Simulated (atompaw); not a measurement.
# PBE PAW (atompaw) dataset for phosphorus (P), non-relativistic all-electron reference.

* Element: phosphorus (P)
* Generator: atompaw 4.2.0.5
* Type: PAW
* Functional: PBE
* Relativity: non-relativistic
* Frozen core: [Ne]
* Valence charge: 5
* Reference configuration: 3s2 3p3
* Partial waves: 3s (bound): rc 2.30 bohr; 3s channel at 4.15 Ry: rc 2.30 bohr; 3p (bound): rc 2.30 bohr; 3p channel at 3.8 Ry: rc 2.10 bohr; 3d channel at -0.1 Ry: rc 2.30 bohr
* Local potential: troulliermartins scheme with l = 3 at 0 Ry, radius 2.00 bohr
* Core correction: smooth core density matched at 2.10 bohr
* Augmentation charge: besselshape compensation charge, radius 1.75 bohr; PAW radius 2.30 bohr; waves and projectors: custom polynom2 7 10 vanderbiltortho

All-electron outer shells of the reference configuration (PBE, non-relativistic, ld1.x):

```tsv
shell	level (eV)	outermost node (bohr)	outermost maximum (bohr)
2p	-124.51	–	0.36
3s	-13.90	0.66	1.58
3p	-5.52	0.64	1.83
```

(1) Estimate the cutoffs (Ry, on a coarse ladder) from which the occupation-weighted sum of valence levels, in a spherical-Bessel basis at the reference potential, stays within 10 and 1 mRy of its value at 400 Ry.

(2) What does a ghost test show?

(3) Is the overlap operator S = 1 + Σ q|β⟩⟨β| positive definite (Bessel basis up to 400 Ry)?

Answers

(1) 8 Ry and 18 Ry.

(2) No extra level below or beside the all-electron valence levels (s, p, d, f tested).

(3) Yes: its lowest eigenvalue is 0.51 (s channel).

Run time: the atompaw run behind this took 0.42 s of wall time on one thread (processor not recorded).
